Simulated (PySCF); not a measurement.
F6In2, singlet, geometry from GFN2-xTB (such geometries of metal compounds can be far from the true shape) (all electrons, no relativity).

PySCF was given this input:
```python
from pyscf import gto, scf, dft

mol = gto.M(
    atom='''
In    1.74099169   -0.01457952   -0.01075357
In   -1.74099169    0.01457952    0.01075357
F     0.01100929    1.31810804   -0.00467725
F     2.57153792    0.70450355    1.59715992
F     2.53945477   -0.74730434   -1.62872896
F    -0.01100929   -1.31810804    0.00467725
F    -2.55148641   -0.69320596    1.63384055
F    -2.55950628    0.73600675   -1.60227151
''',
    basis='3-21g',
    verbose=5,
)

mf = dft.RKS(mol)
mf.xc = 'pbe'
mf.kernel()
```

**Question.** What does this run give for the HOMO energy, total energy, Mulliken (on the basis functions themselves) charges in atom order, number of basis functions, HOMO-LUMO gap, nuclear repulsion energy?

**Answer.** 
| Property | Result |
|---|---|
| HOMO energy | -7.57 eV |
| total energy | -12028.8271 Eh |
| Mulliken (on the basis functions themselves) charges in atom order | In1 1.00, In2 1.00, F3 -0.35, F4 -0.32, F5 -0.32, F6 -0.35, F7 -0.32, F8 -0.32 |
| number of basis functions | 116 |
| HOMO-LUMO gap | 3.75 eV |
| nuclear repulsion energy | 1646.0305 Eh |
